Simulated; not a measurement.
The numbers below are computed, except where a source is named.
Question: A nucleus of charge 94.5 with 92 electrons, configuration [Rn] 5f6. Code: a radial shooting solver on a logarithmic mesh with Libxc functionals. Model: scalar-relativistic Kohn-Sham, PBEsol, spin-polarised, spherical densities, finite nucleus; open shells are filled with parallel spins first (spin-orbit coupling, left out, can overturn this in heavy ions); Fermi nuclear charge, rms radius 5.8948 fm. Some entries of the table are withheld. Estimate them.

orbital,occ.,eigenvalue (eV),r(max) (bohr)
1s down,1,-123759.9,0.007743
1s up,1,-123759.9,0.007743
2s up,1,-23398.07,0.04636
2s down,1,-23398.05,0.04636
2p up,3,-19273.68,0.03989
2p down,3,-19273.66,0.03989
3s up,1,-5973.291,0.1314
3s down,1,-5972.672,0.1314
3p up,3,-4835.229,0.1348
3p down,3,-4834.583,0.1348
3d up,5,-3884.175,0.1103
3d down,5,-3883.666,0.1103
4s up,1,-1559.323,0.2921
4s down,1,-1558.902,0.2921
4p up,3,-1187.695,0.3134
4p down,3,-1187.330,0.3135
4d up,5,-826.5637,0.3162
4d down,5,-826.1617,0.3162
4f up,7,-448.9325,0.2730
4f down,7,-448.3180,0.2731
5s up,1,-365.4441,0.6029
5s down,1,-363.4141,0.6021
5p up,3,-249.0648,0.6712
5p down,3,-246.4177,0.6699
5d up,5,-130.0179,0.7557
5d down,5,-126.7707,0.7531
6s up,1,-70.9839,1.275
6s down,1,-67.7014,1.280
6p up,3,(1),1.528
6p down,3,(2),1.543
5f up,6,-23.3215,(3)
5f down,0,-20.0332,(4)

Answer: 
(1) 6p up eigenvalue (eV): -43.0110
(2) 6p down eigenvalue (eV): -40.5037
(3) 5f up r(max) (bohr): 0.9706
(4) 5f down r(max) (bohr): 0.9687

Cost: the calculation behind this took 0.43 s of wall time on one thread (processor not recorded).
